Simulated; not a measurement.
Species: Bh2+. Configuration: [Rn] 5f14 6d4 7s1. Method: scalar-relativistic Kohn-Sham, PBEsol, spin-polarised, spherical densities, point nucleus; open shells are filled with parallel spins first (spin-orbit coupling, left out, can overturn this in heavy ions); computed with a radial shooting solver on a logarithmic mesh with Libxc functionals.

Radial electron density D(r) = 4 pi r^2 rho(r):

| r (bohr) | D(r) (e/bohr) | spin D(r) |
|---|---|---|
| 0.0007482 | 39.22 | 0.00153 |
| 0.0008711 | 46.12 | 0.00178 |
| 0.001022 | 54.42 | 0.00207 |
| 0.00119 | 63.34 | 0.00237 |
| 0.001385 | 73.27 | 0.00269 |
| 0.001626 | 84.74 | 0.00303 |
| 0.001893 | 96.46 | 0.00335 |
| 0.002203 | 108.7 | 0.00364 |
| 0.002586 | 121.8 | 0.00388 |
| 0.00301 | 133.9 | 0.00401 |
| 0.003532 | 145.5 | 0.00399 |
| 0.004112 | 154.7 | 0.00379 |
| 0.004787 | 161.3 | 0.00335 |
| 0.005618 | 164.7 | 0.00263 |
| 0.00654 | 164.3 | 0.00171 |
| 0.007614 | 160.3 | 0.000620 |
| 0.008935 | 153.3 | -0.000554 |
| 0.0104 | 146.0 | -0.00146 |
| 0.01211 | 140.5 | -0.00183 |
| 0.01421 | 140.1 | -0.00126 |
| 0.01654 | 147.1 | 0.000588 |
| 0.01926 | 162.0 | 0.00404 |
| 0.0226 | 183.7 | 0.00969 |
| 0.02631 | 204.6 | 0.0173 |
| 0.03063 | 218.5 | 0.0278 |
| 0.03594 | 219.4 | 0.0431 |
| 0.04185 | 206.6 | 0.0633 |
| 0.04871 | 187.9 | 0.0889 |
| 0.05717 | 175.1 | 0.118 |
| 0.06655 | 179.6 | 0.136 |
| 0.0781 | 199.5 | 0.128 |
| 0.09092 | 216.7 | 0.0849 |
| 0.1058 | 213.9 | 0.0206 |
| 0.1242 | 186.4 | -0.0245 |
| 0.1446 | 156.2 | 0.00325 |
| 0.1683 | 145.6 | 0.103 |
| 0.1975 | 157.8 | 0.207 |
| 0.23 | 167.6 | 0.207 |
| 0.2677 | 152.0 | 0.103 |
| 0.3142 | 112.3 | 0.0177 |
| 0.3658 | 78.28 | 0.100 |
| 0.4258 | 64.73 | 0.313 |
| 0.4997 | 65.43 | 0.457 |
| 0.5817 | 64.17 | 0.355 |
| 0.6772 | 54.93 | 0.111 |
| 0.7947 | 41.53 | 0.0103 |
| 0.9252 | 30.66 | 0.308 |
| 1.077 | 22.64 | 1.00 |
| 1.264 | 16.10 | 1.93 |
| 1.471 | 11.06 | 2.66 |
| 1.727 | 7.042 | 2.97 |
| 2.01 | 4.445 | 2.76 |
| 2.34 | 2.733 | 2.17 |
| 2.746 | 1.525 | 1.39 |
| 3.197 | 0.7662 | 0.739 |
| 3.722 | 0.3199 | 0.316 |
| 4.368 | 0.1002 | 0.0999 |
| 5.085 | 0.02529 | 0.0253 |
| 5.919 | 0.004599 | 0.00460 |
| 6.946 | 0.0005055 | 0.000505 |

D(r) has 5 maxima, at r = 0.00594, 0.0334, 0.0969, 0.228, 0.528 bohr, and minima at 0.0133, 0.0595, 0.166, 0.447 bohr, inside which lie 1.79, 10.60, 30.26, 63.00 electrons.

The run behind this took 0.53 s on one thread (processor not recorded).
